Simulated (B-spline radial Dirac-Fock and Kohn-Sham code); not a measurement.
# Electron momentum distribution of Pu¹⁰⁺: Compton profiles

System: the Pu¹⁰⁺ ion, configuration 1s2 2s2 2p6 3s2 3p6 3d10 4s2 4p6 4d10 4f14 5s2 5p6 5d10 5f2 6s2 6p2.

The computed values come from an atomic code on a B-spline grid: the impulse approximation on configuration-average Dirac-Fock orbitals. pz is in atomic units of momentum; subshell profiles are per electron, for a selection of subshells; open shells are spread over both j values by their weights.

```
 pz   J total  J 1s1/2   J 6p1/2   J 6p3/2
  0     7.140  0.00718     0.298     0.323
0.2     7.096  0.00718     0.298     0.323
0.3     7.043  0.00718     0.297     0.322
0.4     6.969  0.00718     0.295     0.319
0.5     6.878  0.00718     0.291     0.314
0.6     6.771  0.00718     0.286     0.305
0.8     6.522  0.00718     0.265     0.277
  1     6.250  0.00718     0.233     0.234
1.2     5.976  0.00718     0.192     0.183
1.4     5.718  0.00718     0.148     0.133
1.6     5.481  0.00717     0.108    0.0909
1.8     5.262  0.00717    0.0752    0.0606
  2     5.052  0.00717    0.0517    0.0421
2.5     4.518  0.00717    0.0274    0.0290
  3     3.954  0.00716    0.0253    0.0281
  4     2.989  0.00715    0.0178    0.0141
  5     2.423  0.00713   0.00679   0.00460
  7     1.807  0.00709   0.00271   0.00299
 10     1.121  0.00700   0.00132  0.000857
 15    0.5553  0.00678  0.000274  0.000316
 20    0.3191  0.00649  0.000205  0.000155
 30    0.1295  0.00577  2.64e-05  2.28e-05
 40   0.06259  0.00494  1.59e-05  2.03e-05
 60   0.02066  0.00335  9.09e-06  6.70e-06
100  0.004956  0.00138  1.34e-06    < 1e-6
```

J(0) = 7.140. The 6s1/2 subshell gives the largest part, 12 %.

Mean momentum ⟨p⟩ by subshell (a.u.): 1s1/2 116, 2s1/2 41.2, 2p1/2 53.4, 2p3/2 42.4, 3s1/2 20.4, 3p1/2 24.2, 3p3/2 20.9, 3d3/2 25.1, 3d5/2 24.2, 4s1/2 10.9, 4p1/2 12.3, 4p3/2 10.9, 4d3/2 12.3, 4d5/2 11.9, 4f5/2 13.0, 4f7/2 12.8, 5s1/2 5.52, 5p1/2 5.94, 5p3/2 5.33, 5d3/2 5.51, 5d5/2 5.33, 5f5/2 4.78, 5f7/2 4.72, 6s1/2 2.81, 6p1/2 2.94, 6p3/2 2.69.
